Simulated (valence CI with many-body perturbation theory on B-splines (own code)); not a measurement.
# Valence orbitals of Bh94+

Computed by configuration interaction combined with many-body perturbation theory (CI+MBPT): three valence electrons over a frozen Dirac-Fock core [Ne], a basis of 11 s, 11 p, 9 d, 7 f, 5 g, 2 h, 1 i functions for each j, with the one-electron correlation potential Σ1 (screened to all orders), the two-electron term Σ2, the three-electron term Σ3, Breit, model QED; selected single and double excitations, second order for the rest (own B-spline code, finite nucleus).

The last digits are not significant, and no measured levels were compared; by estimate large intervals hold to a few tenths of a per cent, small ones and those within an open d or f shell to about a per cent.

These are the spectroscopic orbitals of the CI (the correlating ones are not listed), shaped by the core and the other valence electrons. h is the expectation value of the core's Dirac-Fock operator, without the valence repulsion; Σ1 is computed up to l = 3 at one energy for each symmetry, that of its lowest orbital but kept below the first core excitation, so for empty shells it is not the orbital's own correlation shift; Breit and QED include the response of the core.

```tsv
Orbital	h (hartree)	Σ1 (cm⁻¹)	Breit (cm⁻¹)	QED (cm⁻¹)	⟨r⟩ (bohr)
3s1/2	-662.43	-9879	206043	180066	0.1089
4s1/2	-353.64	-3303	77317	71048	0.2058
5s1/2	-218.79	-1513	36154	34488	0.3348
6s1/2	-148.4	-823	19992	19263	0.4951
3p1/2	-651.73	-13679	348262	43482	0.1004
4p1/2	-349.3	-4572	130910	16867	0.1985
5p1/2	-216.66	-2114	60481	8220	0.3282
6p1/2	-147.2	-1155	33516	4600	0.4893
3p3/2	-563.32	-8474	135993	41924	0.1187
4p3/2	-313.3	-3144	54465	17252	0.2230
5p3/2	-198.7	-1520	32741	8686	0.3592
6p3/2	-137.01	-853	18622	4968	0.5267
3d3/2	-552.17	-11739	130897	-691	0.09998
4d3/2	-309.06	-3512	49878	478	0.2055
5d3/2	-196.62	-1598	24208	396	0.3426
3d5/2	-535.11	-8445	61464	6808	0.1050
4d5/2	-301.7	-2482	22393	3459	0.2118
5d5/2	-192.83	-1133	11349	1888	0.3503
4f5/2	-299.69	-2619	4903	-996	0.1825
5f5/2	-191.83	-1290	3404	-494	0.3216
4f7/2	-296.48	-2286	1827	743	0.1857
5f7/2	-190.17	-1112	1245	398	0.3252
5g7/2	-190.03		117	-291	0.2843
5g9/2	-189.06		35.5	226	0.2867
```

Among the shells of the start configuration 3s2 3p1, Σ1 is largest in size for 3p1/2, where it is 0.0096 % of h.

Lowest root of each symmetry, sizes in configuration state functions:

```json
{"J": "1/2", "Parity": "even", "Roots": "9", "Reference": "57", "Variational": "7416", "Second order": "830", "Change by selected CI (cm⁻¹)": "-15482", "Change by second order (cm⁻¹)": "0"}
{"J": "3/2", "Parity": "even", "Roots": "13", "Reference": "84", "Variational": "12210", "Second order": "1764", "Change by selected CI (cm⁻¹)": "-10434", "Change by second order (cm⁻¹)": "-1"}
{"J": "5/2", "Parity": "even", "Roots": "12", "Reference": "78", "Variational": "13912", "Second order": "7325", "Change by selected CI (cm⁻¹)": "-11640", "Change by second order (cm⁻¹)": "-1"}
{"J": "7/2", "Parity": "even", "Roots": "6", "Reference": "46", "Variational": "12046", "Second order": "13998", "Change by selected CI (cm⁻¹)": "-11979", "Change by second order (cm⁻¹)": "-2"}
{"J": "9/2", "Parity": "even", "Roots": "3", "Reference": "23", "Variational": "8731", "Second order": "10258", "Change by selected CI (cm⁻¹)": "-10576", "Change by second order (cm⁻¹)": "-3"}
{"J": "1/2", "Parity": "odd", "Roots": "8", "Reference": "69", "Variational": "6999", "Second order": "1223", "Change by selected CI (cm⁻¹)": "-14935", "Change by second order (cm⁻¹)": "0"}
{"J": "3/2", "Parity": "odd", "Roots": "13", "Reference": "108", "Variational": "11836", "Second order": "2158", "Change by selected CI (cm⁻¹)": "-12152", "Change by second order (cm⁻¹)": "0"}
{"J": "5/2", "Parity": "odd", "Roots": "11", "Reference": "100", "Variational": "13229", "Second order": "7996", "Change by selected CI (cm⁻¹)": "-12424", "Change by second order (cm⁻¹)": "-1"}
{"J": "7/2", "Parity": "odd", "Roots": "6", "Reference": "70", "Variational": "11628", "Second order": "9994", "Change by selected CI (cm⁻¹)": "-12538", "Change by second order (cm⁻¹)": "-1"}
{"J": "9/2", "Parity": "odd", "Roots": "2", "Reference": "34", "Variational": "8032", "Second order": "5905", "Change by selected CI (cm⁻¹)": "-7418", "Change by second order (cm⁻¹)": "-4"}
```

Cost: the run behind this took 71 s (wall time) on one thread of AMD EPYC 9R45 (Zen 5). The host was shared with other jobs.
